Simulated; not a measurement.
The multiplicity was assumed; other spin states weren't computed. def2 core potentials replace the inner electrons of Ir.

Species: C5H14IrP3 (charge 0, multiplicity 1).

Method: r2SCAN-D4/def2-SVP run with an electronic-structure code. No frequencies were computed at this level.

Input:
```yaml
crystal:
  periodic: [false, false, false]
  atoms:
    - { symbol: Ir, position_ang: [-0.027957, -0.098294, -0.363855] }
    - { symbol: C, position_ang: [1.418247, -0.526403, 0.955926] }
    - { symbol: C, position_ang: [-1.277478, -0.319913, 1.191938] }
    - { symbol: C, position_ang: [1.390477, -0.68476, 2.321507] }
    - { symbol: C, position_ang: [-1.041196, -0.495162, 2.53257] }
    - { symbol: C, position_ang: [0.22769, -0.659774, 3.085963] }
    - { symbol: H, position_ang: [2.442204, -0.579965, 0.556722] }
    - { symbol: H, position_ang: [-2.349677, -0.210493, 0.970685] }
    - { symbol: H, position_ang: [2.320179, -0.864284, 2.854716] }
    - { symbol: H, position_ang: [-1.881164, -0.535387, 3.220792] }
    - { symbol: H, position_ang: [0.310449, -0.788517, 4.157765] }
    - { symbol: P, position_ang: [1.441582, -0.600495, -2.122108] }
    - { symbol: H, position_ang: [1.268188, -1.759852, -2.871952] }
    - { symbol: H, position_ang: [1.684004, 0.156007, -3.27044] }
    - { symbol: H, position_ang: [2.790534, -0.842204, -1.905738] }
    - { symbol: P, position_ang: [-1.82051, -0.468615, -1.836746] }
    - { symbol: H, position_ang: [-2.175013, 0.262583, -2.972526] }
    - { symbol: H, position_ang: [-1.899201, -1.669106, -2.53608] }
    - { symbol: H, position_ang: [-3.130471, -0.548204, -1.387928] }
    - { symbol: P, position_ang: [0.048465, 2.235779, -0.647129] }
    - { symbol: H, position_ang: [1.139015, 2.940254, -0.158525] }
    - { symbol: H, position_ang: [-0.017679, 3.018709, -1.800748] }
    - { symbol: H, position_ang: [-0.860691, 3.038396, 0.025092] }
basis:
  gaussian: { orbitals: def2-svp }
hamiltonian:
  xc: r2scan
  dispersion: d4
relax:
  max_steps: 150
```

Output:

```
Functional definition: r2SCAN
2517 factors; their error is unknown
mean field evaluation 1: about -36080.7571 eV, gradient 8.5e1 eV
mean field evaluation 2: about -35356.2384 eV, gradient 3.9e2 eV
mean field evaluation 4: about -36095.2599 eV, gradient 5.2e1 eV
mean field evaluation 8: about -36102.7161 eV, gradient 6.9e-1 eV
mean field evaluation 16: about -36102.6246 eV, gradient 4.5e-3 eV
mean field -36102.62464818 eV, -1326.7469845827 hartree, gradient 1.8e-5 eV, S^2 0.000000; 0 other end points of the search recorded, 0 dependent functions left out
reference -36102.62466413 eV, -1326.7469851690 hartree; 53, 53 occupied and 173, 173 virtual orbitals, 2517 factors
relax step   1: F+E_penalty+E_count = -36102.88582298 eV  Δ(F+E_penalty+E_count) = +0.000e0 eV  max|allowed force component| = 1.531e0 eV/Å  Δτ_max = 0.0000 Å  (37 SCF iters, accepted)
these checks for a lower state are left out or cut short: starts, cluster_reference, orbital_swaps, neighbouring_geometries, increment
2517 factors; their error is unknown
mean field evaluation 32: about -36102.9277 eV, gradient 1.9e-5 eV
mean field -36102.92766580 eV, -1326.7581202748 hartree, gradient 1.9e-5 eV, S^2 0.000000; 0 other end points of the search recorded, 0 dependent functions left out
reference -36102.92768162 eV, -1326.7581208562 hartree; 53, 53 occupied and 173, 173 virtual orbitals, 2517 factors
relax step   2: F+E_penalty+E_count = -36103.19153299 eV  Δ(F+E_penalty+E_count) = -3.057e-1 eV  max|allowed force component| = 6.038e-1 eV/Å  Δτ_max = 0.1521 Å  (41 SCF iters, accepted)
these checks for a lower state are left out or cut short: starts, cluster_reference, orbital_swaps, neighbouring_geometries, increment
2517 factors; their error is unknown
mean field -36102.93593629 eV, -1326.7584242097 hartree, gradient 2.6e-5 eV, S^2 0.000000; 0 other end points of the search recorded, 0 dependent functions left out
reference -36102.93595211 eV, -1326.7584247910 hartree; 53, 53 occupied and 173, 173 virtual orbitals, 2517 factors
relax step   3: F+E_penalty+E_count = -36103.20005783 eV  Δ(F+E_penalty+E_count) = -8.525e-3 eV  max|allowed force component| = 4.130e-1 eV/Å  Δτ_max = 0.0720 Å  (35 SCF iters, accepted)
these checks for a lower state are left out or cut short: starts, cluster_reference, orbital_swaps, neighbouring_geometries, increment
2517 factors; their error is unknown
mean field -36102.93144792 eV, -1326.7582592653 hartree, gradient 1.4e-5 eV, S^2 0.000000; 0 other end points of the search recorded, 0 dependent functions left out
reference -36102.93146379 eV, -1326.7582598483 hartree; 53, 53 occupied and 173, 173 virtual orbitals, 2517 factors
relax step   4: F+E_penalty+E_count = -36103.19507149 eV  Δ(F+E_penalty+E_count) = +4.986e-3 eV  max|allowed force component| = 8.165e-1 eV/Å  Δτ_max = 0.1162 Å  (37 SCF iters, rejected (line search))
these checks for a lower state are left out or cut short: starts, cluster_reference, orbital_swaps, neighbouring_geometries, increment
2517 factors; their error is unknown
mean field -36102.96443745 eV, -1326.7594716082 hartree, gradient 1.9e-5 eV, S^2 0.000000; 0 other end points of the search recorded, 0 dependent functions left out
reference -36102.96445329 eV, -1326.7594721901 hartree; 53, 53 occupied and 173, 173 virtual orbitals, 2517 factors
relax step   5: F+E_penalty+E_count = -36103.22839967 eV  Δ(F+E_penalty+E_count) = -2.834e-2 eV  max|allowed force component| = 9.604e-2 eV/Å  Δτ_max = 0.0558 Å  (36 SCF iters, accepted)
these checks for a lower state are left out or cut short: starts, cluster_reference, orbital_swaps, neighbouring_geometries, increment
2517 factors; their error is unknown
mean field -36102.96432603 eV, -1326.7594675134 hartree, gradient 1.4e-5 eV, S^2 0.000000; 0 other end points of the search recorded, 0 dependent functions left out
reference -36102.96434187 eV, -1326.7594680956 hartree; 53, 53 occupied and 173, 173 virtual orbitals, 2517 factors
relax step   6: F+E_penalty+E_count = -36103.22881940 eV  Δ(F+E_penalty+E_count) = -4.197e-4 eV  max|allowed force component| = 1.949e-1 eV/Å  Δτ_max = 0.0981 Å  (35 SCF iters, accepted)
these checks for a lower state are left out or cut short: starts, cluster_reference, orbital_swaps, neighbouring_geometries, increment
2517 factors; their error is unknown
mean field evaluation 64: about -36102.9672 eV, gradient 2.2e-4 eV
mean field -36102.96718399 eV, -1326.7595725417 hartree, gradient 1.5e-5 eV, S^2 0.000000; 0 other end points of the search recorded, 0 dependent functions left out
reference -36102.96719984 eV, -1326.7595731242 hartree; 53, 53 occupied and 173, 173 virtual orbitals, 2517 factors
relax step   7: F+E_penalty+E_count = -36103.23137273 eV  Δ(F+E_penalty+E_count) = -2.553e-3 eV  max|allowed force component| = 4.504e-2 eV/Å  Δτ_max = 0.0268 Å  (36 SCF iters, accepted)
these checks for a lower state are left out or cut short: starts, cluster_reference, orbital_swaps, neighbouring_geometries, increment
2517 factors; their error is unknown
mean field -36102.96781796 eV, -1326.7595958396 hartree, gradient 2.0e-5 eV, S^2 0.000000; 0 other end points of the search recorded, 0 dependent functions left out
reference -36102.96783381 eV, -1326.7595964222 hartree; 53, 53 occupied and 173, 173 virtual orbitals, 2517 factors
relax step   8: F+E_penalty+E_count = -36103.23205575 eV  Δ(F+E_penalty+E_count) = -6.830e-4 eV  max|allowed force component| = 2.274e-2 eV/Å  Δτ_max = 0.0229 Å  (37 SCF iters, accepted)
these checks for a lower state are left out or cut short: starts, cluster_reference, orbital_swaps, neighbouring_geometries, increment
2517 factors; their error is unknown
mean field -36102.96793084 eV, -1326.7595999876 hartree, gradient 2.0e-5 eV, S^2 0.000000; 0 other end points of the search recorded, 0 dependent functions left out
reference -36102.96794669 eV, -1326.7596005702 hartree; 53, 53 occupied and 173, 173 virtual orbitals, 2517 factors
relax step   9: F+E_penalty+E_count = -36103.23222473 eV  Δ(F+E_penalty+E_count) = -1.690e-4 eV  max|allowed force component| = 1.920e-2 eV/Å  Δτ_max = 0.0204 Å  (37 SCF iters, accepted)
these checks for a lower state are left out or cut short: starts, cluster_reference, orbital_swaps, neighbouring_geometries, increment
2517 factors; their error is unknown
mean field -36102.96795109 eV, -1326.7596007318 hartree, gradient 2.0e-5 eV, S^2 0.000000; 0 other end points of the search recorded, 0 dependent functions left out
reference -36102.96796694 eV, -1326.7596013144 hartree; 53, 53 occupied and 173, 173 virtual orbitals, 2517 factors
relax step  10: F+E_penalty+E_count = -36103.23226064 eV  Δ(F+E_penalty+E_count) = -3.591e-5 eV  max|allowed force component| = 1.285e-2 eV/Å  Δτ_max = 0.0095 Å  (38 SCF iters, accepted)
these checks for a lower state are left out or cut short: starts, cluster_reference, orbital_swaps, neighbouring_geometries, increment
2517 factors; their error is unknown
mean field -36102.96800869 eV, -1326.7596028487 hartree, gradient 2.0e-5 eV, S^2 0.000000; 0 other end points of the search recorded, 0 dependent functions left out
reference -36102.96802454 eV, -1326.7596034313 hartree; 53, 53 occupied and 173, 173 virtual orbitals, 2517 factors
relax step  11: F+E_penalty+E_count = -36103.23229228 eV  Δ(F+E_penalty+E_count) = -3.164e-5 eV  max|allowed force component| = 6.434e-3 eV/Å  Δτ_max = 0.0050 Å  (38 SCF iters, accepted)
2517 factors; their error is unknown
mean field evaluation 96: about -36103.0607 eV, gradient 3.7e-1 eV
mean field -36102.96800869 eV, -1326.7596028487 hartree, gradient 2.7e-5 eV, S^2 0.000000; 1 other end points of the search recorded, 0 dependent functions left out
reference -36102.96802454 eV, -1326.7596034313 hartree; 53, 53 occupied and 173, 173 virtual orbitals, 2517 factors
Total energy: -36103.23230813 eV, -1326.7693156742 hartree
Atom 0 at    -0.040417    -0.131575    -0.417176 Å, force    -0.002257    -0.002011     0.004987 eV/Å
Atom 1 at     1.438698    -0.501954     0.880170 Å, force     0.006434    -0.000249     0.005286 eV/Å
Atom 2 at    -1.311065    -0.340952     1.117417 Å, force    -0.003702     0.001464     0.000276 eV/Å
Atom 3 at     1.402904    -0.588659     2.268757 Å, force    -0.001744     0.000900    -0.005101 eV/Å
Atom 4 at    -1.049691    -0.443872     2.479708 Å, force     0.003816    -0.000980    -0.000681 eV/Å
Atom 5 at     0.232164    -0.547708     3.036878 Å, force    -0.003146     0.001647    -0.005165 eV/Å
Atom 6 at     2.465374    -0.556370     0.473730 Å, force    -0.001443     0.000433     0.000661 eV/Å
Atom 7 at    -2.390968    -0.271123     0.891154 Å, force     0.001724    -0.001162     0.001197 eV/Å
Atom 8 at     2.349913    -0.735836     2.806506 Å, force     0.001495    -0.000593    -0.000217 eV/Å
Atom 9 at    -1.901710    -0.484566     3.172545 Å, force    -0.001988    -0.000477     0.000610 eV/Å
Atom 10 at     0.320700    -0.635576     4.126072 Å, force    -0.000096    -0.001060     0.000716 eV/Å
Atom 11 at     1.488333    -0.631720    -2.141745 Å, force     0.001826     0.000380     0.000595 eV/Å
Atom 12 at     1.298103    -1.796515    -2.944397 Å, force    -0.000831     0.000171     0.000858 eV/Å
Atom 13 at     1.822745     0.219771    -3.245438 Å, force    -0.000264    -0.000332    -0.000096 eV/Å
Atom 14 at     2.827912    -0.908189    -1.740372 Å, force    -0.000407    -0.000184    -0.001246 eV/Å
Atom 15 at    -1.883047    -0.458756    -1.852032 Å, force    -0.004669    -0.000945    -0.002078 eV/Å
Atom 16 at    -2.304117     0.421593    -2.902404 Å, force     0.001287    -0.001109     0.002227 eV/Å
Atom 17 at    -1.957662    -1.639524    -2.650517 Å, force     0.000872     0.002353     0.001588 eV/Å
Atom 18 at    -3.158391    -0.584706    -1.227604 Å, force     0.002117    -0.000111    -0.001901 eV/Å
Atom 19 at     0.059758     2.116113    -0.545389 Å, force     0.000533    -0.000024    -0.003068 eV/Å
Atom 20 at     1.205310     2.758788     0.002733 Å, force    -0.000599     0.000238     0.000130 eV/Å
Atom 21 at     0.003992     2.876753    -1.755724 Å, force     0.000186     0.000833     0.000110 eV/Å
Atom 22 at    -0.918841     2.864882     0.167029 Å, force     0.000857     0.000817     0.000313 eV/Å
Dipole moment:    -0.048242     0.452210    -0.829849 e Å
```

Cost: very roughly 5 core-minutes.
